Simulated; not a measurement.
Species: Pa-. Configuration: [Rn] 5f2 6d2 7s2. All-electron calculation, scalar-relativistic Kohn-Sham, PBE, spin-unpolarised, spherical densities, finite nucleus; Fermi nuclear charge, rms radius 5.6995 fm; hard spherical wall at 20 bohr. Program: a radial shooting solver on a logarithmic mesh with Libxc functionals.

Radial electron density D(r) = 4 pi r^2 rho(r):

```
   r/bohr * D(r) (the largest magnitude, 173, reaches the edge; | marks zero)
 0.003454 |                          *
 0.004833 |                                 *
 0.006709 |                                       *
 0.009389 |                                         *
  0.01314 |                                      *
  0.01824 |                                    *
  0.02552 |                                          *
  0.03571 |                                                     *
  0.04958 |                                                      *
  0.06937 |                                             *
  0.09708 |                                                 *
   0.1348 |                                                   *
   0.1886 |                                  *
   0.2639 |                                    *
   0.3663 |                                *
   0.5126 |              *
   0.7116 |           *
   0.9957 |      *
    1.393 |  *
    1.934 | *
    2.707 |*
    3.788 *
    5.258 *
    7.358 *
     10.3 *
    14.29 *
```

D(r) has 4 maxima, at r = 0.00881, 0.0429, 0.120, 0.298 bohr, and minima at 0.0175, 0.0758, 0.213 bohr, inside which lie 1.84, 10.82, 30.12 electrons.

Time and hardware: the run behind this took 0.56 s on one thread (processor not recorded).
